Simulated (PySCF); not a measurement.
Predicted microwave data (CAM-B3LYP/def2-SVPD in PySCF (dipole) on a GFN2-xTB geometry, gas phase) for one isomer of C4H6F4:

- Rotational constants: A = 2616, B = 1807, C = 1777 MHz
- Dipole components: |μa| = 1.88 D, |μb| = 0.00 D, |μc| = 2.00 D
- Inertial defect: -188.45 u·Å²
- κ: -0.93

Question: Which structure is it? (One computed conformer of each.)
A. `[CH3:1][C@H:2]([CH2:3][F:4])[C:5]([F:6])([F:7])[F:8]` with C1–C2–C3–F4 67°
B. `[F:1][CH2:2][C@@H:3]([F:4])[C@H:5]([F:6])[CH2:7][F:8]` with F1–C2–C3–F4 -83°, C2–C3–C5–F6 171°, C3–C5–C7–F8 38°
C. `CC(C)(F)C(F)(F)F`
D. `[F:1][CH2:2][CH2:3][C@@H:4]([F:5])[CH:6]([F:7])[F:8]` with F1–C2–C3–C4 -71°, C2–C3–C4–F5 -54°, C3–C4–C6–F7 169°

Answer: C. It is CC(C)(F)C(F)(F)F, a near-prolate asymmetric top, point group Cs. The candidates at the same level (rigid rotor, commonest isotopes):

```tsv
SMILES	A (MHz)	B (MHz)	C (MHz)	μa (D)	μb (D)	μc (D)	Δ (u·Å²)	point group	rotor
FC[C@@H](F)[C@H](F)CF	2240	1776	1221	0.00	1.84	0.00	-96.50	C2	asymmetric top
C[C@H](CF)C(F)(F)F	3193	1385	1200	0.58	0.66	0.04	-101.90	C1	asymmetric top
CC(C)(F)C(F)(F)F	2616	1807	1777	1.88	0.00	2.00	-188.45	Cs	near-prolate asymmetric top
FCC[C@@H](F)C(F)F	2660	1544	1200	2.22	1.21	1.58	-96.31	C1	asymmetric top
```

`C[C@H](CF)C(F)(F)F` has C 32 % too low; `FC[C@@H](F)[C@H](F)CF` has C 31 % too low; `FCC[C@@H](F)C(F)F` has C 32 % too low. In the right answer the mirror of this Cs structure is the ac plane, so μb vanishes by symmetry. No structure here is proved a minimum.

Timing: 4 timed runs behind this (TDDFT CAM-B3LYP/def2-SVPD; inputs of 14 atoms) took 99 s to 2 min of wall time each, on one thread of Arm Neoverse N1. The hosts were shared, so the times are rough.
